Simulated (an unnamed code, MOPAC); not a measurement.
Ga13N13H30 nanodot, neutral singlet in the gas phase. The geometry has C3v symmetry (within 0.05 Å) and had no frequency check at the DFT level, so a distortion to lower symmetry isn't ruled out.

Cartesian coordinates (Å):
```xyz
56

Ga    -0.5209    -0.5209    -0.5211
N      0.5843     0.5843     0.5843
N     -1.6740    -1.6739     0.5999
N     -1.6741     0.5999    -1.6740
Ga    -0.5133     1.7510     1.7508
N      0.5999    -1.6741    -1.6740
Ga     1.7510    -0.5134     1.7508
Ga     1.7509     1.7509    -0.5134
Ga    -2.8995    -0.6606     1.7992
Ga    -2.8996     1.7993    -0.6607
N     -1.6928     0.5008     2.7725
N     -1.6928     2.7726     0.5007
Ga    -0.6607    -2.8995     1.7992
Ga    -0.6608     1.7992    -2.8996
N      0.5008    -1.6928     2.7725
N      0.5007     2.7726    -1.6930
Ga     1.7993    -2.8996    -0.6607
Ga     1.7992    -0.6608    -2.8996
N      2.7726    -1.6928     0.5007
N      2.7726     0.5007    -1.6930
N     -3.9360     0.5401     0.5400
Ga    -0.5984    -0.5984     4.0933
Ga    -0.5982     4.0933    -0.5982
N      0.5400    -3.9361     0.5400
N      0.5397     0.5397    -3.9361
Ga     4.0933    -0.5983    -0.5982
H     -2.2676    -2.2676    -0.0004
H     -2.2678    -0.0004    -2.2676
H      0.2726     2.7155     2.7157
H     -0.0005    -2.2678    -2.2676
H      2.7155     0.2726     2.7157
H      2.7156     2.7155     0.2726
H     -3.9376    -1.5664     2.5685
H     -3.9372     2.5689    -1.5668
H     -2.2579     1.0985     3.3977
H     -2.2580     3.3977     1.0984
H     -1.5664    -3.9376     2.5685
H     -1.5667     2.5684    -3.9375
H      1.0985    -2.2580     3.3977
H      1.0984     3.3977    -2.2582
H      2.5688    -3.9372    -1.5668
H      2.5684    -1.5668    -3.9375
H      3.3977    -2.2580     1.0984
H      3.3977     1.0984    -2.2582
H     -4.5779    -0.0308    -0.0308
H     -4.5726     1.1144     1.1144
H      0.3682     0.3682     4.8883
H     -1.6038    -1.6038     4.8086
H      0.3689     4.8872     0.3688
H     -1.6031     4.8097    -1.6033
H     -0.0308    -4.5779    -0.0308
H      1.1144    -4.5726     1.1143
H     -0.0314    -0.0314    -4.5775
H      1.1138     1.1138    -4.5731
H      4.8872     0.3689     0.3688
H      4.8097    -1.6031    -1.6034
```
Charge 0, spin multiplicity 1.

All levels are single points at this geometry (PBE-D3(BJ)/def2-SVP); Pople sets use spherical d functions. Orbital energies aren't observables, and empty levels follow the basis.

PM7 in MOPAC gives gap (eV) = 9.27.

Question: Estimate the gap (eV) from each of these levels: PBE-D3(BJ)/def2-SVP in the unnamed code; PBE0-D3(BJ)/def2-SVP in the unnamed code; AM1 in MOPAC; PM3 in MOPAC; PM6 in MOPAC.

Answer: 
```tsv
level	gap (eV)
PBE-D3(BJ)/def2-SVP in the unnamed code	4.43
PBE0-D3(BJ)/def2-SVP in the unnamed code	6.52
AM1 in MOPAC	8.22
PM3 in MOPAC	6.21
PM6 in MOPAC	8.84
```
